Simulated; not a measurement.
Reactions of C$_{3}$H$_{5}$AlClF, SMILES `C=C[CH2][Al]([F])[Cl]`.

Calculated with an electronic-structure code (gas phase, PBE0-D4/def2-TZVP geometries, no zero-point term in ΔE). CCSD(T)/CBS is the MP2 limit (def2-TZVPP, def2-QZVPP) plus CCSD(T) − MP2 in def2-TZVPP, frozen cores. This one scheme is used for every species. Functionals use def2-TZVPP. def2 core potentials past Kr. For Ga, Se, Sn outer-core shells are correlated without core-valence functions, which leaves a few kJ/mol of doubt a bond. Scalar relativity is left out up to krypton. One conformer a species, not always the lowest. Close contacts that the SMILES don't draw, and that count in the energies: Ga···O 2.20 Å in `O[Si](O)(O)[O][GaH2]`.

```json
{"reaction": "`C=C[CH2][Al]([F])[Cl]` + `C[Se]B(C)F` → `C[Se][Al]([F])[Cl]` + `C=CCB(C)F`", "r2SCAN-D4 (kcal/mol)": "-8.8", "ωB97M-V (kcal/mol)": "-10.4", "B2PLYP (kcal/mol)": "-11.7", "CCSD(T)/CBS(def2) (kcal/mol)": "-11.4"}
{"reaction": "`C=C[CH2][Al]([F])[Cl]` + `O[Si](O)(O)[O][GaH2]` → `O[Si](O)(O)[O][Al]([F])[Cl]` + `C=C[CH2][GaH2]`", "r2SCAN-D4 (kcal/mol)": "-11.1", "ωB97M-V (kcal/mol)": "-10.4", "B2PLYP (kcal/mol)": "-13.2", "CCSD(T)/CBS(def2) (kcal/mol)": "-13.6"}
{"reaction": "`C=C[CH2][Al]([F])[Cl]` + H₂Se → `[F][Al]([Cl])[SeH]` + `C=CC`", "r2SCAN-D4 (kcal/mol)": "-25.6", "ωB97M-V (kcal/mol)": "-25.9", "B2PLYP (kcal/mol)": "-28.5", "CCSD(T)/CBS(def2) (kcal/mol)": "-28.0"}
{"reaction": "`C=C[CH2][Al]([F])[Cl]` + `C#C[CH](Cl)[SnH3]` → `C=C[CH2][Al]([Cl])[Cl]` + `C#C[CH](F)[SnH3]`", "r2SCAN-D4 (kcal/mol)": "11.1", "ωB97M-V (kcal/mol)": "11.3", "B2PLYP (kcal/mol)": "12.7", "CCSD(T)/CBS(def2) (kcal/mol)": "13.8"}
{"reaction": "`C=C[CH2][Al]([F])[Cl]` + `CO[SiH2]S[SiH2]F` → `C=C[CH2][Al]([F])[F]` + `CO[SiH2]S[SiH2]Cl`", "r2SCAN-D4 (kcal/mol)": "4.4", "ωB97M-V (kcal/mol)": "4.3", "B2PLYP (kcal/mol)": "4.3", "CCSD(T)/CBS(def2) (kcal/mol)": "3.8"}
{"reaction": "`C=C[CH2][Al]([F])[Cl]` + `C=COC(C)C` → `CC(C)[O][Al]([F])[Cl]` + `C=CCC=C`", "r2SCAN-D4 (kcal/mol)": "-29.8", "ωB97M-V (kcal/mol)": "-32.0", "B2PLYP (kcal/mol)": "-35.0", "CCSD(T)/CBS(def2) (kcal/mol)": "-34.7"}
{"reaction": "`C=C[CH2][Al]([F])[Cl]` + H–F → `[F][Al]([F])[Cl]` + `C=CC`", "r2SCAN-D4 (kcal/mol)": "-39.4", "ωB97M-V (kcal/mol)": "-39.7", "B2PLYP (kcal/mol)": "-43.6", "CCSD(T)/CBS(def2) (kcal/mol)": "-40.8"}
{"reaction": "`C=C[CH2][Al]([F])[Cl]` + `O=C=N[SiH3]` → `O=C=[N][Al]([F])[Cl]` + `C=CC[SiH3]`", "r2SCAN-D4 (kcal/mol)": "-8.5", "ωB97M-V (kcal/mol)": "-9.1", "B2PLYP (kcal/mol)": "-10.8", "CCSD(T)/CBS(def2) (kcal/mol)": "-10.4"}
```

Largest T1 diagnostic: 0.016, for `O=C=N[SiH3]`.

Wall-clock times of runs on species here (2 to 16 atoms): PBE0-D4/def2-TZVPP single point (24 runs), 0.15 to 15 s each on 2 to 4 threads, plus one NVIDIA H100 GPU for 5 of the runs; CCSD(T)/def2-QZVPP single point (3 runs), 0.75 to 37 s each on 2 to 4 threads; MP2/def2-QZVPP single point (21 runs), 3.5 to 52 s each on 2 to 4 threads, plus one NVIDIA H100 GPU for 6 of the runs; PBE0-D4/def2-TZVP vibrational analysis (19 runs), 1.2 s to 5.4 min each on 2 to 4 threads, plus one NVIDIA H100 GPU for 3 of the runs. They ran on various AMD EPYC, Arm Neoverse and Intel Xeon processors (where recorded). Some hosts and some GPUs were shared, and the program was a development build.
